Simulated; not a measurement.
Species: Ra+. Configuration: [Rn] 7s1 (the NIST ground configuration).

Method: Dirac Kohn-Sham, Wu-Cohen GGA, spin-unpolarised, spherical densities, finite nucleus; Fermi nuclear charge, rms radius 5.7211 fm; computed with a radial shooting solver on a logarithmic mesh with Libxc functionals.

Energy parts (hartree):
part                       energy
total                 -25037.0153
kinetic                29956.4945
electron-nucleus      -63985.9785
Hartree                 9432.3385
exchange-correlation    -439.8698

Orbitals (lengths in bohr, moments of r in powers of bohr; r(max) is where P^2 peaks; r(90%) holds 90 % of the orbital's charge):
orbital  occ.  eigenvalue (hartree)    r(max)  r(90%)
1s1/2       2             -3818.170  0.008786  0.0269
2s1/2       2             -701.1989   0.05191  0.0954
2p1/2       2             -675.7512   0.03743  0.0829
2p3/2       4             -562.7410   0.04586  0.0957
3s1/2       2             -174.0546    0.1462   0.232
3p1/2       2             -162.3712    0.1357   0.224
3p3/2       4             -136.6493    0.1525   0.248
3d3/2       4             -117.6178    0.1177   0.223
3d5/2       6             -112.2828    0.1222   0.229
4s1/2       2             -42.83888    0.3266   0.493
4p1/2       2             -37.62606    0.3229   0.498
4p3/2       4             -31.07653    0.3562   0.548
4d3/2       4             -22.62640    0.3450   0.561
4d5/2       6             -21.40968    0.3548   0.577
4f5/2       6             -10.34816    0.3059   0.602
4f7/2       8             -10.04568    0.3102   0.610
5s1/2       2              -9.06834    0.6898    1.04
5p1/2       2              -7.12531    0.7140    1.10
5p3/2       4              -5.68634    0.7867    1.21
5d3/2       4              -2.85898    0.8679    1.44
5d5/2       6              -2.65485    0.8932    1.48
6s1/2       2              -1.48570     1.520    2.39
6p1/2       2              -0.97085     1.687    2.76
6p3/2       4              -0.76164     1.895    3.13
7s1/2       1              -0.28076     3.813    6.15

The highest occupied level is 7s1/2 at -7.640 eV. For comparison, the ionisation energy in NIST's Atomic Spectra Database is 10.147 eV (measured). In exact Kohn-Sham theory the highest level is minus the ionisation energy, but local and semilocal functionals leave it too shallow, through self-interaction and a potential that decays too fast; potentials with the right tail come closer.

Beside tabulated values, note that spin-unpolarised runs miss the spin-polarisation part of the exchange energy of open shells.

Cost: the calculation behind this took 0.19 s on one thread (processor not recorded).
